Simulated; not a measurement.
`B[SiH](C)BF` + `O[SiH2][SiH3]` → `FBO[SiH2][SiH3]` + `B[SiH2]C`  (cleavage of the B–Si bond)

Computed with an electronic-structure code on PBE0-D4/def2-TZVP structures; ΔE is electronic, products minus reactants. CCSD(T)/CBS is the MP2 limit (def2-TZVPP, def2-QZVPP) plus CCSD(T) − MP2 in def2-TZVPP, frozen cores. DFT in def2-TZVPP. Each species was taken in one conformer, which may not be the lowest.

```tsv
level	ΔE (kJ/mol)
PBE-D4	-159.1
B2PLYP	-182.2
r2SCAN	-174.4
HF/def2-TZVPP	-201.7
MP2/def2-TZVPP	-184.3
CCSD(T)/def2-TZVPP	-179.5
MP2/def2-QZVPP	-183.5
CCSD/CBS(def2)	-180.6
```

(1) What does CCSD(T)/CBS give? (Best estimate.)

Largest T1 diagnostic among the species: 0.014.

Results:

(1) Computed: -177.7 kJ/mol. The listed levels differ from it by 18.6, -4.5, 3.3, -24.0, -6.6, -1.8, -5.8, -2.9 kJ/mol.

From PBE to PBE0 (25 % exact exchange), in def2-TZVPP and without D4, ΔE moves by −9.9 kJ/mol. In def2-TZVPP, CCSD(T) changes the Hartree–Fock value by +22.2 kJ/mol (the triples alone add +3.0 kJ/mol) and MP2 changes it by +17.4 kJ/mol.

CCSD(T)/CBS has its own doubt, a few kJ/mol and more with outer-core shells, so smaller differences from it don't rank the levels.

Wall-clock times of runs on species here: CCSD(T)/def2-TZVPP single point (4 runs), 2.4 s to 3.6 min each. They ran on 2 to 4 threads of various AMD EPYC and Arm Neoverse processors, plus one NVIDIA H100 GPU for one of the runs. Shared hosts and GPUs; development build.
